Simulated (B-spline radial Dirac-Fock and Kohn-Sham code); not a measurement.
**Core and valence levels of Es³⁺**

System: the Es³⁺ ion, configuration 1s2 2s2 2p6 3s2 3p6 3d10 4s2 4p6 4d10 4f14 5s2 5p6 5d10 5f9 6s2 6p6 7p1 (an excited configuration); nuclear rms radius 5.8505 fm (A = 252).

Level of theory: ΔSCF Dirac-Fock with Breit, self-energy and vacuum polarisation, finite nucleus, configuration average; a radial B-spline solver. Electron correlation is not included. Energies are counted from the vacuum level.

All terms are in eV, carry their sign (relaxation lowers the binding energy) and add up to the binding energy; ⟨r⟩ is the mean radius of the orbital in the initial state.

| subshell | −ε (Koopmans) | relaxation | Breit | QED | binding energy | ⟨r⟩ (bohr) |
| --- | --- | --- | --- | --- | --- | --- |
| K (1s) | 139508.3 | -112.48 | -622.28 | -333.71 | 138439.8 | 0.012 |
| L1 (2s) | 27046.0 | -67.47 | -80.38 | -58.03 | 26840.2 | 0.050 |
| L2 (2p1/2) | 26126.2 | -73.91 | -133.27 | -6.79 | 25912.2 | 0.040 |
| L3 (2p3/2) | 20571.7 | -66.17 | -66.62 | -8.07 | 20430.8 | 0.052 |
| M1 (3s) | 7106.3 | -38.92 | -16.42 | -13.60 | 7037.3 | 0.131 |
| M2 (3p1/2) | 6685.7 | -40.75 | -27.57 | -2.01 | 6615.3 | 0.123 |
| M3 (3p3/2) | 5369.6 | -36.47 | -12.86 | -2.24 | 5318.0 | 0.143 |
| M4 (3d3/2) | 4719.1 | -40.50 | -11.83 | 0.88 | 4667.7 | 0.123 |
| M5 (3d5/2) | 4466.1 | -39.15 | -7.84 | 0.28 | 4419.4 | 0.129 |
| N1 (4s) | 1963.9 | -19.00 | -3.94 | -3.71 | 1937.3 | 0.284 |
| N2 (4p1/2) | 1768.5 | -19.27 | -6.74 | -0.46 | 1742.1 | 0.281 |
| N3 (4p3/2) | 1408.8 | -17.01 | -2.67 | -0.55 | 1388.5 | 0.318 |
| N4 (4d3/2) | 1101.0 | -17.47 | -2.10 | 0.27 | 1081.7 | 0.312 |
| N5 (4d5/2) | 1036.4 | -16.84 | -1.11 | 0.11 | 1018.5 | 0.323 |
| N6 (4f5/2) | 630.7 | -18.05 | -0.17 | 0.26 | 612.7 | 0.307 |
| N7 (4f7/2) | 613.1 | -17.70 | 0.27 | 0.20 | 595.8 | 0.312 |
| O1 (5s) | 497.0 | -8.08 | -0.93 | -0.97 | 487.0 | 0.582 |
| O2 (5p1/2) | 414.7 | -7.77 | -1.55 | -0.09 | 405.2 | 0.601 |
| O3 (5p3/2) | 323.0 | -6.48 | -0.50 | -0.11 | 315.9 | 0.677 |
| O4 (5d3/2) | 199.6 | -5.68 | -0.28 | 0.08 | 193.7 | 0.743 |
| O5 (5d5/2) | 185.6 | -5.32 | -0.07 | 0.04 | 180.2 | 0.770 |
| O6,7 (5f) | 50.39 | -3.19 | 0.13 | 0.04 | 47.38 | 1.055 |
| P1 (6s) | 106.4 | -1.72 | -0.18 | -0.21 | 104.3 | 1.267 |
| P2 (6p1/2) | 78.47 | -1.52 | -0.27 | -0.01 | 76.67 | 1.377 |
| P3 (6p3/2) | 61.28 | -1.05 | -0.06 | -0.01 | 60.15 | 1.594 |
| Q2,3 (7p) | 21.74 | -0.01 | -0.02 | 0.00 | 21.70 | 3.840 |

For the deepest level, K (1s), the Breit terms make up -0.449 % of the binding energy, QED -0.241 % and orbital relaxation -0.081 %.

Spin-orbit splittings: 2p 5481.3 eV, 3p 1297.3 eV, 3d 248.3 eV, 4p 353.5 eV, 4d 63.13 eV, 4f 16.86 eV, 5p 89.39 eV, 5d 13.52 eV.

Values without a named source are computed, but for edge energies of neutral atoms, which are taken from tables.
